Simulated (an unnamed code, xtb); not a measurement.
One start relaxed at several levels (xtb for GFN2-xTB, else the unnamed code in def2-TZVP; the unnamed code runs restricted): GaBr3 (intended: SMILES [Br][Ga]([Br])[Br]), bond Ga1-Br3 stretched by 0.5 A.

```xyz
4

Ga    -0.0850    -0.0264    -0.0870
Br    -0.0429     1.0775    -2.0967
Br     1.8108     0.5734     1.8750
Br    -1.6828    -1.6245     0.3088
```
Charge 0, spin multiplicity 1.

Bonds are judged by distance (1.2 times the sum of covalent radii, 1.32 for bridging hydrogen, 1.5 where pieces are held stiffly; atoms across a flat four-ring of two O, N, S or halogen bridges, and doubly bridged s-block atoms, are not joined).

```tsv
level	first stationary point	lowering from it (kcal/mol)	final structure	point group	Br–Ga bonds (Å)	lowest mode (cm⁻¹)	rough cost (core-s, shared machine)
GFN2-xTB	minimum	0.0	same bonds	D3h	2.294	68	-
PBE	minimum	0.0	same bonds	D3h	2.283	77	100
B3LYP (VWN5)	minimum	0.0	same bonds	D3h	2.284	80	300
```
